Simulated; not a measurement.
Values are calculated unless marked as measured or tabulated.
Bk4+, configuration [Rn] 5f7. Level of theory: scalar-relativistic Kohn-Sham, PBE, spin-polarised, spherical densities, finite nucleus; open shells are filled with parallel spins first (spin-orbit coupling, left out, can overturn this in heavy ions); Fermi nuclear charge, rms radius 5.82 fm (estimated from 0.836 A^(1/3) + 0.57 fm) (a radial shooting solver on a logarithmic mesh with Libxc functionals).

Local quantities along the radius. ELF = 1/(1 + alpha^2) is the electron localisation function; alpha = (tau - tau_W)/tau_unif compares the Pauli kinetic energy density with that of the uniform gas (summed over spins). tau is taken from the large components.

r (bohr),ELF,alpha
0.0007001,1.000,0.01714
0.000815,1.000,0.01830
0.0009412,1.000,0.01961
0.001096,1.000,0.02127
0.001276,0.999,0.02330
0.001485,0.999,0.02581
0.001729,0.999,0.02894
0.002013,0.999,0.03291
0.002343,0.999,0.03804
0.002706,0.998,0.04436
0.00315,0.997,0.05324
0.003667,0.996,0.06537
0.004269,0.993,0.08238
0.00497,0.989,0.1068
0.005786,0.980,0.1429
0.006736,0.962,0.1974
0.007779,0.929,0.2760
0.009056,0.860,0.4028
0.01054,0.739,0.5941
0.01227,0.575,0.8595
0.01429,0.426,1.161
0.01663,0.345,1.379
0.01936,0.347,1.372
0.02236,0.422,1.170
0.02603,0.553,0.8989
0.03031,0.675,0.6943
0.03528,0.740,0.5933
0.04108,0.735,0.6001
0.04782,0.650,0.7340
0.05567,0.493,1.014
0.06429,0.370,1.304
0.07485,0.366,1.315
0.08713,0.494,1.012
0.1014,0.646,0.7405
0.1181,0.703,0.6500
0.1375,0.626,0.7735
0.16,0.425,1.163
0.1848,0.314,1.479
0.2152,0.418,1.180
0.2505,0.625,0.7752
0.2916,0.714,0.6324
0.3395,0.659,0.7187
0.3952,0.462,1.078
0.4601,0.304,1.512
0.5314,0.382,1.273
0.6186,0.586,0.8399
0.7201,0.642,0.7462
0.8383,0.561,0.8854
0.976,0.459,1.085
1.136,0.449,1.109
1.323,0.525,0.9513
1.528,0.591,0.8314
1.778,0.584,0.8439
2.07,0.473,1.055
2.41,0.276,1.621
2.806,0.097,3.049
3.266,0.019,7.125
3.803,0.002,21.33
4.392,0.000,78.03
5.112,0.000,413.2

On this mesh the ELF has minima near r = 0.017, 0.075, 0.18, 0.46, 1.1 bohr, which separate the shells, and maxima near 0.035 (0.74), 0.12 (0.70), 0.29 (0.71), 0.72 (0.64), 1.5 (0.59).

Timing: the run behind this took 0.38 s of wall time on one thread (processor not recorded).
